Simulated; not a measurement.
Spin states of silicon monosulfide, started from a rough parent molecule geometry. Each multiplicity (1, 3, 5) was relaxed separately, from its own frozen-core CCSD(T)/6-31G geometry; that of the singlet:

```xyz
2

Si     1.0332    -0.0072     0.0045
S     -1.0332     0.0072    -0.0045
```

Charge 0. Energies are electronic, without zero-point terms. Only these multiplicities were tried. The multiplicity alone is fixed; the spatial state is the one that the search reached.

**Question.** Which multiplicity is lowest with frozen-core full CI/6-31G (restricted for the singlet, unrestricted otherwise), and by how much?

**Answer.** Singlet < triplet < quintet. The singlet lies lowest; the triplet follows 54.2 kcal/mol above it.

```json
[
 {"state": "singlet", "ΔE (kcal/mol)": "0.0", "<S²> of the reference": "0.00", "point group": "C∞v", "bonding": "same bonds", "Hessian": "minimum"},
 {"state": "triplet", "ΔE (kcal/mol)": "54.2", "<S²> of the reference": "2.01", "point group": "C∞v", "bonding": "same bonds", "Hessian": "minimum"},
 {"state": "quintet", "ΔE (kcal/mol)": "98.4", "<S²> of the reference": "6.01", "point group": "C∞v", "bonding": "complex of Si + S (closest contact Si···S 3.3 Å)", "Hessian": "minimum of the loosely bound pieces"}
]
```

- singlet: Distances (Å): Si1–S2 2.070.
- triplet: Bonds (Å): Si1–S2 2.363.
- quintet: Shortest distance (Å): Si1···S2 3.27.

Full CI is exact only within this basis and frozen core, and gives the lowest state of the symmetry of its starting determinant.
quintet: Which piece holds the spin is not read from the run.
quintet: Distances between the pieces and their soft modes are only loosely converged.
